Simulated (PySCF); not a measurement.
C$_{4}$H$_{6}$ (SMILES C1[C@H]2C[C@@H]12), singlet, geometry from GFN2-xTB; CASSCF(8,6)/6-31G* run with PySCF.

A correct input:

Here is a job for PySCF.
```python
from pyscf import gto, scf, mcscf
import numpy

mol = gto.Mole()
mol.atom = '''
    C    -0.00784167    1.11611200    0.31081817
    C     0.00437126   -1.10877415    0.33611934
    C     0.74234133    0.00016550   -0.34377631
    C    -0.73861092   -0.00805308   -0.35162749
    H    -0.01393707    1.17992953    1.39377732
    H    -0.01059335    2.08133280   -0.18052822
    H    -0.00115845   -1.14801157    1.42025042
    H     0.01227604   -2.08489068   -0.13315037
    H     1.50009494   -0.00423893   -1.09685445
    H    -1.48824206   -0.02082279   -1.11269693
'''
mol.basis = '6-31g*'
mol.verbose = 4
mol.build()

mf = scf.RHF(mol)
mf.kernel()
mc = mcscf.CASSCF(mf, 6, 8)
mc.fix_spin_(ss=0.0)
mc.kernel()
occ = numpy.linalg.eigvalsh(mc.fcisolver.make_rdm1(mc.ci, mc.ncas, mc.nelecas))[::-1]
ss = mc.fcisolver.spin_square(mc.ci, mc.ncas, mc.nelecas)[0]
print('natural occupations', occ.round(4), ' <S^2>', round(ss, 4))
```

It converges to -154.90878 Eh.

Edit:
```diff
 mf.kernel()
-mc = mcscf.CASSCF(mf, 6, 8)
+mc = mcscf.CASSCF(mf, 69, 8)
 mc.fix_spin_(ss=0.0)
```

Task: What does the program do after this edit?

Result: The active space reaches past the basis. The run stops with an error: `AssertionError`.

Edit:
```diff
 mf.kernel()
-mc = mcscf.CASSCF(mf, 6, 8)
+mc = mcscf.CASSCF(mf, 8, 6)
 mc.fix_spin_(ss=0.0)
```

Task: What happens when this is run?

Result: The numbers of orbitals and electrons are swapped; PySCF takes orbitals first. The run doesn't converge: `1-step CASSCF not converged,  50 macro (458 JK 112 micro) steps`.
